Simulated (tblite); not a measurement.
Question: Write Cartesian coordinates for InChI=1S/C5H7Cl3/c1-4(2)3-5(6,7)8/h1,3H2,2H3 as optimised with GFN2-xTB.

Answer: 
```xyz
15
C5H7Cl3 angstrom
C     -1.295    1.328    0.421
C     -0.682    0.285   -0.115
C     -1.348   -1.046   -0.274
C      0.744    0.404   -0.602
C      1.762   -0.244    0.327
Cl     1.502    0.260    2.010
Cl     3.411    0.255   -0.154
Cl     1.707   -2.017    0.255
H     -2.313    1.268    0.765
H     -0.808    2.280    0.543
H     -2.425   -0.948   -0.172
H     -0.996   -1.738    0.490
H     -1.120   -1.479   -1.246
H      0.850   -0.059   -1.587
H      1.008    1.460   -0.684
```

Any rigid rotation of these coordinates is as good. Atoms count from 1 in this order. The 4 C–C bonds span 1.323 Å (C1=C2, drawn double) to 1.523 Å (C4–C5, drawn single), a spread of 0.200 Å. Of the pairs four or more bonds apart, Cl8···H12 is among the closest relative to their van der Waals radii: 2.73 Å, 92 % of the sum of Bondi's values.

Bonds between heavy atoms (Å): C1=C2 1.323, C2–C3 1.496, C2–C4 1.511, C4–C5 1.523, C5–Cl6 1.776, C5–Cl7 1.788, C5–Cl8 1.776.

Computed geometry: GFN2-xTB, gas phase.

Point group: C1 (no symmetry element, even within 0.4 Å). Its lowest GFN2-xTB frequency is 11 cm⁻¹, too small to tell a flat minimum from a shallow saddle. The numbers are those of one conformer (C1–C2–C4–C5 104°).

Wall times with 15 atoms in the input: GFN2-xTB geometry optimisation, 0.72 s; GFN2-xTB harmonic vibrations run, 1.1 s. They ran on one thread of Arm Neoverse N1. The times give a sense of scale, and aren't a controlled comparison. The hosts were shared with other jobs.
